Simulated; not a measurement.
Reactions of BH5SiZn2, SMILES `[BH2][Zn][SiH2][ZnH]`.

Gas-phase electronic energies from the program, PBE0-D4/def2-TZVP geometries. CCSD(T)/CBS is the MP2 limit (def2-TZVPP, def2-QZVPP) plus CCSD(T) − MP2 in def2-TZVPP, frozen cores. This one scheme is used for every species. Functionals use def2-TZVPP. B3LYP here is the variant with VWN-RPA as its local correlation; programs differ in this. Scalar relativity is left out up to krypton. One conformer a species, not always the lowest.

```
                                                                               reaction  MP2/CBS(def2) (kJ/mol)  B3LYP-D4 (kJ/mol)  CCSD(T)/CBS(def2) (kJ/mol)
          `[BH2][Zn][SiH2][ZnH]` + `CO[SiH3]` → `[SiH3]O[CH2][ZnH]` + `[BH2][Zn][SiH3]`                      67                 69                          69
                    `[BH2][Zn][SiH2][ZnH]` + `BNC` → `B[N](C)[ZnH]` + `[BH2][Zn][SiH3]`                      10                 19                          14
                `[BH2][Zn][SiH2][ZnH]` + `OC(F)F` → `FC(F)[O][ZnH]` + `[BH2][Zn][SiH3]`                     -44                -42                         -43
           `[BH2][Zn][SiH2][ZnH]` + `C[SiH2]N` → `C[SiH2][NH][ZnH]` + `[BH2][Zn][SiH3]`                     -13                 -4                          -8
                  `[BH2][Zn][SiH2][ZnH]` + `CCCl` → `[BH2][Zn][CH2]C` + `Cl[SiH2][ZnH]`                     -86                -73                         -76
`[BH2][Zn][SiH2][ZnH]` + `O[SiH2]S[SiH3]` → `[BH2][Zn][S][SiH3]` + `O[SiH2][SiH2][ZnH]`                      -9                 -9                         -11
                     `[BH2][Zn][SiH2][ZnH]` + CH₃SH → `[BH2][Zn][SiH3]` + `S[CH2][ZnH]`                      48                 55                          53
```

Largest T1 diagnostic: 0.016, for `B[N](C)[ZnH]`.

Wall-clock times of runs on species here (6 to 11 atoms): PBE0-D4/def2-TZVPP single point (18 runs), 0.35 to 7 s each on 2 to 4 threads, plus one NVIDIA H100 GPU for one of the runs; PBE0-D4/def2-TZVP vibrational analysis (15 runs), 7.5 s to 3 min each on 2 to 4 threads, plus one NVIDIA H100 GPU for one of the runs. They ran on various AMD EPYC, Arm Neoverse and Intel Xeon processors (where recorded). Some hosts and some GPUs were shared, so the times are rough. The program was a development build.
